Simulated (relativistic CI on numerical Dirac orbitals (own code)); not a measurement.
# Calculated levels, Lr VII

Method of calculation: Dirac-Coulomb-Breit CI, separate exchange-only KLI orbitals for each configuration, a model potential for QED, unscaled Slater integrals (own radial code, finite nucleus).

CI space (outside the closed core [Xe] 4f14 5d10): 5f11 6s2 6p6, 5f13 6s2 6p4, 5f12 6s2 6p5, 5f10 6s2 6p6 6d, 5f10 6s2 6p6 7s, 5f10 6s2 6p6 7p, 5f13 6p6, 5f13 6s 6p5, 5f12 6s 6p6, 5f10 6s2 6p6 8s, 5f10 6s2 6p6 8p, 5f12 6p6 7s. Levels of other configurations are missing.

The lowest level is 5f11 6s2 6p6 4I°_15/2, with 89 % of that term; Hund's rules for 5f11 6s2 6p6 give 4I° with J = 15/2, in agreement.

| No. | Configuration | Term | J | E (eV) | % | jj configuration (%) |
| --- | --- | --- | --- | --- | --- | --- |
| 1 | 5f11 6s2 6p6 | 4I° | 15/2 | 0.0000 | 89 | 5f7/2^5 (89) |
| 2 | 5f11 6s2 6p6 | 2G° | 9/2 | 1.5336 | 42 | 5f7/2^5 (96) |
| 3 | 5f11 6s2 6p6 | 2H° | 11/2 | 1.8298 | 55 | 5f7/2^5 (81) |
| 4 | 5f11 6s2 6p6 | 2P° | 3/2 | 2.1908 | 36 | 5f7/2^5 (92) |
| 5 | 5f11 6s2 6p6 | 4I° | 13/2 | 2.3651 | 97 | 5f5/2^5 5f7/2^6 (96) |
| 6 | 5f11 6s2 6p6 | 4I° | 9/2 | 3.6427 | 32 | 5f5/2^5 5f7/2^6 (92) |
| 7 | 5f11 6s2 6p6 | 2D° | 5/2 | 3.6816 | 51 | 5f7/2^5 (68) |
| 8 | 5f11 6s2 6p6 | 4I° | 11/2 | 4.0725 | 47 | 5f5/2^5 5f7/2^6 (66) |
| 9 | 5f11 6s2 6p6 | 4F° | 7/2 | 4.1661 | 82 | 5f5/2^5 5f7/2^6 (82) |
| 10 | 5f11 6s2 6p6 | 4S° | 3/2 | 4.2811 | 46 | 5f5/2^5 5f7/2^6 (93) |
| 11 | 5f11 6s2 6p6 | 2G° | 7/2 | 4.5918 | 35 | 5f7/2^5 (58) |
| 12 | 5f11 6s2 6p6 | 2K° | 15/2 | 4.8491 | 76 | 5f5/2^5 5f7/2^6 (82) |
| 13 | 5f11 6s2 6p6 | 4G° | 9/2 | 5.0238 | 60 | 5f5/2^5 5f7/2^6 (89) |
| 14 | 5f11 6s2 6p6 | 2P° | 1/2 | 5.5427 | 84 | 5f5/2^5 5f7/2^6 (93) |
| 15 | 5f11 6s2 6p6 | 2D° | 5/2 | 5.6192 | 44 | 5f5/2^5 5f7/2^6 (69) |
| 16 | 5f11 6s2 6p6 | 2H° | 11/2 | 5.7529 | 48 | 5f5/2^4 5f7/2^7 (75) |
| 17 | 5f11 6s2 6p6 | 2K° | 13/2 | 5.9771 | 51 | 5f5/2^5 5f7/2^6 (89) |
| 18 | 5f11 6s2 6p6 | 4F° | 3/2 | 6.2027 | 32 | 5f5/2^5 5f7/2^6 (65) |
| 19 | 5f11 6s2 6p6 | 4I° | 9/2 | 6.3240 | 42 | 5f5/2^4 5f7/2^7 (78) |
| 20 | 5f11 6s2 6p6 | 4G° | 5/2 | 6.4211 | 45 | 5f5/2^5 5f7/2^6 (85) |
| 21 | 5f11 6s2 6p6 | 2I° | 11/2 | 6.5244 | 55 | 5f5/2^5 5f7/2^6 (89) |
| 22 | 5f11 6s2 6p6 | 4D° | 7/2 | 6.5760 | 73 | 5f5/2^5 5f7/2^6 (75) |
| 23 | 5f11 6s2 6p6 | 2L° | 17/2 | 6.9341 | 100 | 5f5/2^5 5f7/2^6 (100) |
| 24 | 5f11 6s2 6p6 | 4G° | 7/2 | 7.4967 | 47 | 5f5/2^4 5f7/2^7 (91) |
| 25 | 5f11 6s2 6p6 | 2D° | 5/2 | 7.5278 | 41 | 5f5/2^4 5f7/2^7 (91) |
| 26 | 5f11 6s2 6p6 | 4D° | 3/2 | 7.8237 | 30 | 5f5/2^4 5f7/2^7 (68) |
| 27 | 5f11 6s2 6p6 | 2H° | 9/2 | 7.9579 | 80 | 5f5/2^5 5f7/2^6 (78) |
| 28 | 5f11 6s2 6p6 | 2I° | 13/2 | 8.1330 | 49 | 5f5/2^4 5f7/2^7 (84) |
| 29 | 5f11 6s2 6p6 | 2D° | 3/2 | 8.8004 | 39 | 5f5/2^4 5f7/2^7 (81) |
| 30 | 5f11 6s2 6p6 | 2H° | 9/2 | 9.1014 | 45 | 5f5/2^3 5f7/2^8 (82) |
| 31 | 5f11 6s2 6p6 | 2L° | 15/2 | 9.2543 | 85 | 5f5/2^4 5f7/2^7 (92) |
| 32 | 5f11 6s2 6p6 | 4D° | 5/2 | 9.2725 | 46 | 5f5/2^4 5f7/2^7 (86) |
| 33 | 5f11 6s2 6p6 | 4D° | 1/2 | 9.3586 | 85 | 5f5/2^4 5f7/2^7 (94) |
| 34 | 5f12(3H) 6p5 | 4I° | 15/2 | 9.4449 | 97 | 5f7/2^6 6p3/2^3 (92) |
| 35 | 5f12(3H) 6p5 | 4H° | 13/2 | 9.4947 | 70 | 5f7/2^6 6p3/2^3 (91) |
| 36 | 5f11 6s2 6p6 | 2H° | 11/2 | 9.5435 | 41 | 5f5/2^4 5f7/2^7 (75) |
| 37 | 5f11 6s2 6p6 | 2F° | 7/2 | 9.5449 | 54 | 5f5/2^4 5f7/2^7 (77) |
| 38 | 5f12(1G) 6p5 | 2G° | 9/2 | 9.8416 | 51 | 5f7/2^6 6p3/2^3 (93) |
| 39 | 5f12(3F) 6p5 | 4G° | 11/2 | 9.9458 | 69 | 5f7/2^6 6p3/2^3 (86) |
| 40 | 5f12(3H) 6p5 | 2H° | 11/2 | 10.0360 | 48 | 5f7/2^6 6p3/2^3 (73) |
| 41 | 5f11 6s2 6p6 | 2G° | 7/2 | 10.1447 | 76 | 5f5/2^5 5f7/2^6 (80) |
| 42 | 5f12(3F) 6p5 | 2D° | 5/2 | 10.3297 | 45 | 5f7/2^6 6p3/2^3 (95) |
| 43 | 5f12(1G) 6p5 | 2F° | 7/2 | 11.1129 | 31 | 5f7/2^6 6p3/2^3 (81) |
| 44 | 5f11 6s2 6p6 | 2D° | 3/2 | 11.4857 | 50 | 5f5/2^3 5f7/2^8 (74) |
| 45 | 5f12(3H) 6p5 | 2G° | 9/2 | 11.5136 | 36 | 5f7/2^6 6p3/2^3 (55) |
| 46 | 5f12(1D) 6p5 | 2P° | 1/2 | 11.6650 | 51 | 5f7/2^6 6p3/2^3 (92) |
| 47 | 5f12(3H) 6p5 | 4H° | 11/2 | 11.8558 | 53 | 5f5/2^5 5f7/2^7 6p3/2^3 (95) |
| 48 | 5f11 6s2 6p6 | 2F° | 5/2 | 11.8588 | 68 | 5f5/2^5 5f7/2^6 (47) |
| 49 | 5f12(3F) 6p5 | 4G° | 9/2 | 12.0584 | 26 | 5f5/2^5 5f7/2^7 6p3/2^3 (66) |
| 50 | 5f12(1D) 6p5 | 2F° | 7/2 | 12.0812 | 56 | 5f7/2^6 6p3/2^3 (78) |
| 51 | 5f11 6s2 6p6 | 2G° | 9/2 | 12.1831 | 28 | 5f5/2^5 5f7/2^7 6p3/2^3 (51) |
| 52 | 5f12(3F) 6p5 | 4D° | 3/2 | 12.5411 | 30 | 5f7/2^6 6p3/2^3 (68) |
| 53 | 5f12(3H) 6p5 | 4I° | 13/2 | 12.6729 | 62 | 5f5/2^5 5f7/2^7 6p3/2^3 (93) |
| 54 | 5f12(3F) 6p5 | 2D° | 3/2 | 12.9815 | 48 | 5f5/2^5 5f7/2^7 6p3/2^3 (88) |
| 55 | 5f12(3H) 6p5 | 4G° | 9/2 | 12.9849 | 33 | 5f5/2^5 5f7/2^7 6p3/2^3 (85) |
| 56 | 5f12(3F) 6p5 | 2D° | 5/2 | 13.0538 | 36 | 5f5/2^5 5f7/2^7 6p3/2^3 (52) |
| 57 | 5f12(3H) 6p5 | 2G° | 7/2 | 13.0827 | 47 | 5f5/2^5 5f7/2^7 6p3/2^3 (91) |
| 58 | 5f12(3F) 6p5 | 4D° | 7/2 | 13.1788 | 26 | 5f5/2^5 5f7/2^7 6p3/2^3 (86) |
| 59 | 5f12(3F) 6p5 | 4D° | 5/2 | 13.2948 | 48 | 5f5/2^5 5f7/2^7 6p3/2^3 (84) |
| 60 | 5f12(3F) 6p5 | 4G° | 9/2 | 13.5310 | 31 | 5f5/2^5 5f7/2^7 6p3/2^3 (73) |
| 61 | 5f12(1G) 6p5 | 2F° | 5/2 | 13.6738 | 37 | 5f5/2^5 5f7/2^7 6p3/2^3 (61) |
| 62 | 5f12(1G) 6p5 | 2H° | 11/2 | 13.7834 | 58 | 5f5/2^5 5f7/2^7 6p3/2^3 (88) |
| 63 | 5f12(3P) 6p5 | 2S° | 1/2 | 14.0592 | 46 | 5f5/2^5 5f7/2^7 6p3/2^3 (89) |
| 64 | 5f12(3F) 6p5 | 4F° | 7/2 | 14.3975 | 31 | 5f5/2^5 5f7/2^7 6p3/2^3 (69) |
| 65 | 5f11 6s2 6p6 | 2F° | 5/2 | 14.4140 | 83 | 5f5/2^3 5f7/2^8 (47) |
| 66 | 5f12(3H) 6p5 | 4G° | 7/2 | 14.8367 | 37 | 5f5/2^4 5f7/2^8 6p3/2^3 (58) |
| 67 | 5f12(1I) 6p5 | 2I° | 11/2 | 14.9389 | 64 | 5f5/2^5 5f7/2^7 6p3/2^3 (76) |
| 68 | 5f12(3P) 6p5 | 4S° | 3/2 | 14.9487 | 44 | 5f5/2^5 5f7/2^7 6p3/2^3 (70) |
| 69 | 5f12(1I) 6p5 | 2I° | 13/2 | 15.0850 | 67 | 5f5/2^5 5f7/2^7 6p3/2^3 (96) |
| 70 | 5f12(3P) 6p5 | 4D° | 7/2 | 15.5074 | 37 | 5f5/2^5 5f7/2^7 6p3/2^3 (68) |

Energies count from the lowest computed level; ° marks odd parity. Percentages are summed over parent terms; the parents shown are those of the largest component, closed shells are left out there. Filled j subshells are mostly left out of the jj labels.

The mean weight of the leading LS term, summed over parents, in these 70 levels is 53 %, and that of the leading jj configuration (from the same eigenvectors) 80 %, so jj coupling describes them better and the LS labels are nominal.

At this charge configurations can still be misplaced by up to about 7 % of their energy. Terms inside the open d or f shell come out 10 to 20 % too wide with unscaled integrals. Levels and lines within the n = 5 or 6 shells can be off by up to 10 % or somewhat more, and those that change n by about 2 %, since core polarisation is missing. Levels that differ in their count of f electrons can be misplaced by several ten thousand cm⁻¹, since the correlation energy of f electrons is missing or only estimated; rates across such gaps can be off by orders of magnitude.

LS names give the leading component of a level, which can be under half, so a name can repeat, a term be missing and a line seem to break the LS rules.

Cost: the run behind this took 5.5 s (wall time) on one thread (processor not recorded).
